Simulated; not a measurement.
Results of a calculation; reference values are marked as such.
Task: All-electron atom: Db in [Rn] 5f14 6d3 7s2. Code: a radial shooting solver on a logarithmic mesh with Libxc functionals. Model: Dirac Kohn-Sham, PBE, spin-unpolarised, spherical densities, finite nucleus; open shells are shared between the two j in proportion to 2j + 1; Fermi nuclear charge, rms radius 5.96 fm (estimated from 0.836 A^(1/3) + 0.57 fm). Some entries of the table are withheld. Estimate them.

orbital  occ.  eigenvalue (eV)  r(max) (bohr)
1s1/2       2        -161075.1       0.006218
2s1/2       2        -31735.53            (1)
2p1/2       2        -30815.04            (2)
2p3/2       4        -23243.58            (3)
3s1/2       2        -8337.312         0.1116
3p1/2       2              (4)         0.1021
3p3/2       4              (5)         0.1232
3d3/2       4              (6)        0.09369
3d5/2       6              (7)        0.09903
4s1/2       2        -2285.170         0.2470
4p1/2       2        -2076.169         0.2417
4p3/2       4        -1576.057         0.2809
4d3/2       4        -1248.426         0.2671
4d5/2       6        -1162.520         0.2777
4f5/2       6        -731.0504         0.2295
4f7/2       8        -706.5186         0.2340
5s1/2       2              (8)         0.4977
5p1/2       2        -457.5998         0.5051
5p3/2       4        -322.4827         0.5815
5d3/2       4        -191.9180         0.6089
5d5/2       6        -172.2295         0.6319
6s1/2       2         -83.1029          1.025
6p1/2       2         -54.6909          1.096
6p3/2       4         -32.0714          1.310
5f5/2       6         -24.9171         0.7159
5f7/2       8         -21.5859         0.7310
7s1/2       2          -6.3918          2.647
6d3/2     1.2          -3.6645            (9)
6d5/2     1.8          -2.5426           (10)

Result: 
(1) 2s1/2 r(max) (bohr): 0.03911
(2) 2p1/2 r(max) (bohr): 0.02654
(3) 2p3/2 r(max) (bohr): 0.03734
(4) 3p1/2 eigenvalue (eV): -7898.757
(5) 3p3/2 eigenvalue (eV): -6095.400
(6) 3d3/2 eigenvalue (eV): -5407.817
(7) 3d5/2 eigenvalue (eV): -5075.903
(8) 5s1/2 eigenvalue (eV): -547.0398
(9) 6d3/2 r(max) (bohr): 1.761
(10) 6d5/2 r(max) (bohr): 1.900

The run behind this took 0.18 s of wall time on one thread (processor not recorded).
